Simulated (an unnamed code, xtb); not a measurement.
**Isomers of C2H2FGaS in order of energy**

6 gas-phase structures of C2H2FGaS, found in a search over its isomers (lower ones may exist). Each was relaxed with GFN2-xTB; where two conformers were screened, the lower at r2SCAN-D4/def2-SVP is listed:

A. `[F][Ga]1[CH]=C[S]1`, a singlet
B. a singlet given by its coordinates
C. a singlet given by its coordinates
D. `C#[C][Ga]([F])[SH]`, a singlet
E. `[F][GaH][CH]=C=S`, a singlet
F. `C#C[S][GaH][F]`, a singlet

C (Å):

```xyz
7

C     0.8975    1.6247   -0.0163
C     2.1637    1.4181    0.2968
F    -0.0816    1.2478    0.9688
Ga   -2.0052    1.8943   -0.3309
S     0.1825    2.2794   -1.4279
H     2.9304    1.6826   -0.4040
H     2.4456    0.9898    1.2410
```

Close contacts (Å): C1–C2 1.32, C1–F3 1.44, C1–S5 1.71, Ga4–S5 2.48, C2–H6 1.07, C2–H7 1.07.

B (Å):

```csv
atom,x (Å),y (Å),z (Å)
C,0.1344,0.6982,-1.2842
C,1.1278,1.4552,-1.7520
F,0.3410,-0.1820,-0.2783
Ga,-0.8256,3.5005,-1.6282
S,0.9023,2.6196,-3.0276
H,-0.8611,0.6073,-1.7074
H,2.1245,1.3703,-1.3431
```

Close contacts (Å): C1–C2 1.33, C1–F3 1.35, C2–S5 1.74, Ga4–S5 2.39, C1–H6 1.09, C2–H7 1.08.

Problem. Make a reasoned guess at their ranking by r2SCAN-D4/def2-SVP single-point energy.

Solution. Calculated order at r2SCAN-D4/def2-SVP: A (0.0), D (3.4), E (8.2), C (9.3), B (11.9), F (21.3) kcal/mol.

Energies above the lowest of each column, in kcal/mol; the last columns are at B3LYP/6-31G* geometries and were run for some of them only (a dash: not run or not comparable):

| structure | GFN2-xTB | HF/STO-3G | r2SCAN-D4/def2-SVP | B3LYP/6-31G* | CCSD(T)/def2-SVP + ΔMP2/def2-TZVPP |
| --- | --- | --- | --- | --- | --- |
| A | 0.0 | 5.4 | 0.0 | 0.0 | 0.1 |
| D | 12.0 | 0.0 | 3.4 | 4.3 | 0.0 |
| E | 20.5 | 22.7 | 8.2 | 10.8 | – |
| C | 0.6 | 20.1 | 9.3 | 3.4 | 18.6 |
| B | 15.1 | 27.3 | 11.9 | 6.0 | 18.9 |
| F | 13.3 | 13.7 | 21.3 | – | – |

CCSD(T)/def2-SVP + ΔMP2/def2-TZVPP has A and D within 1 kcal/mol of each other at the bottom, and every level picks one of them. CCSD(T)/def2-SVP + ΔMP2/def2-TZVPP orders those it was run on as D (0.0), A (0.1), C (18.6), B (18.9) kcal/mol. Less than 1 kcal/mol parts D and A; C and B, so the order within those pairs means little. Some further structures that were screened fall inside this span and aren't listed. Flexible structures stand in one conformer each, not always the lowest. Frequencies (B3LYP/6-31G*) were run for A, B, C, D alone. ΔMP2 is the change of the MP2 energy from the smaller to the larger basis.

Over these structures GFN2-xTB departs from r2SCAN-D4/def2-SVP by 6.8 kcal/mol on average once a common shift is removed. The r2SCAN-D4/def2-SVP energy: about 4.2 s on a shared host (unnamed code, xtb 6.7.1 (Pople sets with spherical d functions)).

Hardware for the timed run behind this: one thread of Intel Xeon Platinum 8259CL (Skylake/Cascade Lake). The machine was shared with other jobs. The unnamed code was a development build.
